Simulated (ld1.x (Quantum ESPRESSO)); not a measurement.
# Configuration tests for lutetium (Lu) (RRKJ)

lutetium (Lu), norm-conserving RRKJ (Kleinman–Bylander form), made with ld1.x (Quantum ESPRESSO) 7.5 (PBE, fully relativistic). Core [Kr] 4d10 4f14, reference 5s2 5p6 5d1 6s1.5 6p0.5. Waves: 5s (bound): rc 1.95 bohr; 5p (bound): rc 1.85 bohr; 5d (bound): rc 2.40 bohr. Local part: all-electron potential smoothed inside 1.50 bohr (lloc = -1). Core correction: Bessel-smoothed model core inside 1.40 bohr. rho0 = 0.001.

Open shells are filled in proportion to 2j + 1 (rel_dist='average').

Occupied shells without a wave of their own: 6p, 6s. They enter only through the test configuration that unscreens the potential, and ld1.x also counts them in the model core charge.

Energies are relative to the spin-unpolarised reference configuration 5s2 5p6 5d1 6s1.5 6p0.5; without spin polarisation the order of configurations can differ from experiment.

ld1.x takes every shell without a wave as core, so the model core holds the 6p, 6s electrons as well and exchange and correlation see them twice. This cancels in the reference configuration, but the file is broken for other ones, and its errors say nothing about a proper core correction.

```csv
valence configuration,charge,ΔE all-electron (eV),error AE − PS (meV)
5s2 5p6 5d1 6s2 6p0,0,-1.673,-17
5s2 5p6 5d1 6s1 6p0,+1,5.695,-143
5s2 5p6 5d1 6s0 6p0,+2,18.974,-549
5s2 5p6 5d0 6s0 6p0,+3,38.922,-957
5s2 5p6 5d2 6s0 6p0,+1,8.219,-228
5s1 5p6 5d1 6s2 6p0,+1,65.299,-498
5s2 5p5 5d1 6s2 6p0,+1,35.751,-339
```

Levels in the configuration 5s2 5p6 5d1 6s1 6p0:

```json
{"level": "5s j=1/2", "all-electron (eV)": "-67.631", "pseudo (eV)": "-67.818"}
{"level": "5p j=1/2", "all-electron (eV)": "-43.297", "pseudo (eV)": "-43.476"}
{"level": "5p j=3/2", "all-electron (eV)": "-36.418", "pseudo (eV)": "-36.588"}
{"level": "5d j=3/2", "all-electron (eV)": "-8.109", "pseudo (eV)": "-8.299"}
{"level": "5d j=5/2", "all-electron (eV)": "-7.715", "pseudo (eV)": "-7.911"}
{"level": "6s j=1/2", "all-electron (eV)": "-10.208", "pseudo (eV)": "-10.470"}
```

Time and hardware: the run behind this took 3.8 s of wall time on one thread (processor not recorded).
